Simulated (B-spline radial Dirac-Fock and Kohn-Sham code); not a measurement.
## Magnetic form factor of the 5f shell of Am⁺

System: Am⁺, [Rn] 5f7 7s1.

Method: configuration-average Dirac-Fock orbitals. Computed with a radial atomic solver. ⟨j_K⟩ is the integral of the 5f radial density with the spherical Bessel function j_K(4πsr), s = sin θ/λ.

```
s (Å⁻¹)     ⟨j0⟩     ⟨j2⟩    ⟨j4⟩    ⟨j6⟩
      0   1.0000   0.0000  0.0000  0.0000
   0.03   0.9859   0.0056  0.0000  0.0000
   0.04   0.9752   0.0099  0.0001  0.0000
   0.05   0.9616   0.0152  0.0001  0.0000
   0.06   0.9453   0.0215  0.0003  0.0000
   0.07   0.9266   0.0287  0.0005  0.0000
   0.09   0.8826   0.0453  0.0012  0.0000
   0.11   0.8314   0.0639  0.0025  0.0001
   0.14   0.7454   0.0934  0.0058  0.0003
   0.17   0.6537   0.1224  0.0108  0.0009
   0.22   0.5019   0.1636  0.0226  0.0027
   0.27   0.3646   0.1914  0.0374  0.0061
   0.33   0.2293   0.2061  0.0563  0.0122
   0.41   0.1025   0.1995  0.0787  0.0226
   0.51   0.0158   0.1653  0.0969  0.0367
   0.63  -0.0197   0.1121  0.1025  0.0512
   0.78  -0.0153   0.0547  0.0906  0.0616
   0.97   0.0068   0.0121  0.0624  0.0617
    1.2   0.0212  -0.0037  0.0301  0.0491
   1.49   0.0192   0.0002  0.0065  0.0283
```

Radial moments of the shell: ⟨r²⟩ = 2.142, ⟨r⁴⟩ = 10.67, ⟨r⁶⟩ = 114.1 in powers of bohr.
